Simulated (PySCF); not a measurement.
P (SMILES [P+]), charge +1, triplet.

PySCF was given this input:
```python
from pyscf import gto, scf, dft

mol = gto.Mole()
mol.atom = '''
    P     0.00000000    0.00000000    0.00000000
'''
mol.basis = 'pcseg-1'
mol.charge = 1
mol.spin = 2
mol.verbose = 4
mol.build()

mf = dft.UKS(mol)
mf.xc = 'm062x'
mf.kernel()
```

**Question.** Estimate the <S^2> that M062X/pcseg-1 (PySCF) returns for this input.

**Answer.** 2.002

**Question.** Estimate the total energy that M062X/pcseg-1 returns for this input.

**Answer.** -340.8413 Eh

**Question.** What is the computed number of basis functions (M062X/pcseg-1)?

**Answer.** 18

These values belong to the state on which the SCF converged, which isn't shown to be the lowest.
